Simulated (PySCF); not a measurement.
A run with a changed setting

The sound run of [La(HCOO)]2+ (singlet) uses PySCF 2.14.0, RKS BP86, La lcecp-1-SVP with ECP46, O def2-SVP, C def2-SVP, H def2-SVP; non-relativistic Hamiltonian with scalar-relativistic core potentials where named; density fitting; no spin-orbit coupling, grid (50, 194), threshold 1e-8 and 55 cycles at the relaxed geometry. This run, with dm0 from free metal ions and neutral atoms, differs:

```python
mol = gto.M(atom='''
La    -0.00000    -0.00000    -0.39071
O      1.10140    -0.00000     1.60331
O     -1.10140     0.00000     1.60331
C     -0.00000    -0.00000     2.28837
H      0.00000    -0.00000     3.40470''',
    basis={'La': 'lcecp-1-SVP', 'O': 'def2-SVP', 'C': 'def2-SVP', 'H': 'def2-SVP'},
    ecp={'La': 'lcecp-1-SVP'},
    charge=2, spin=0)
mf = dft.RKS(mol, xc='B88,P86')
mf.grids.atom_grid = (50, 194)  # f atoms: unpruned, at least (60, 302)
mf = mf.density_fit()  # fitting sets: La AutoAux, O def2-universal-JKFIT, C def2-universal-JKFIT, H def2-universal-JKFIT
mf.conv_tol = 1e-08; mf.max_cycle = 5
mf.kernel(dm0)
```

Q: What was changed, and how did it end?

A: The cycle limit was cut. The SCF did not converge. These settings are unsound on purpose: the numbers aren't the compound's.
```
init E= -215.706817891817
cycle= 1 E= -218.977513725036  delta_E= -3.27  |g|= 2.29  |ddm|= 2.69
cycle= 2 E= -200.162974875252  delta_E= 18.8  |g|= 5.76  |ddm|=  6.2
cycle= 3 E= -219.794900350532  delta_E= -19.6  |g|= 0.888  |ddm|= 6.01
cycle= 4 E= -219.919399263253  delta_E= -0.124  |g|= 0.737  |ddm|= 2.16
cycle= 5 E= -220.066979433765  delta_E= -0.148  |g|= 0.125  |ddm|= 0.777
SCF not converged.
```

Run from Python with OMP_NUM_THREADS=2; the lines above give its settings.
It took 0.9 s on 2 threads of Arm Neoverse V1 (shared host).
